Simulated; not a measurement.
Reactions of C₆H₆O₂, SMILES `C#CCOC(=O)C=C`.

Program: an electronic-structure code. Geometries: PBE0-D4/def2-TZVP. ΔE: electronic, gas phase. CCSD(T)/CBS is the MP2 limit (def2-TZVPP, def2-QZVPP) plus CCSD(T) − MP2 in def2-TZVPP, frozen cores. This one scheme is used for every species. One conformer a species, not always the lowest.

Problem. Order these by ΔE at CCSD(T)/CBS, lowest first. (An estimate is asked.)
A. `C#CCOC(=O)C=C` + `OBO` → `C=COBO` + `C#CCOC=O`
B. `C#CCOC(=O)C=C` + `C[SiH2]SS` → `C#CSS[SiH2]C` + methyl acrylate
C. `C#CCOC(=O)C=C` + `[SiH3]S` → `C=C[SiH2]S` + `C#CCOC=O`
D. `C#CCOC(=O)C=C` + H₂S → `C#CCS` + `C=CC(=O)O`

Solution. D (-26.8 kJ/mol), C (-8.1 kJ/mol), B (+4.7 kJ/mol), A (+75.5 kJ/mol).

Largest T1 diagnostic: 0.015, for `C#CCOC=O`.

Wall times of runs on species here: PBE0-D4/def2-TZVP vibrational analysis (8 runs), 2.9 s to 3.6 min each. They ran on 2 to 4 threads of various AMD EPYC and Arm Neoverse processors (where recorded). Some shared hosts; development build.
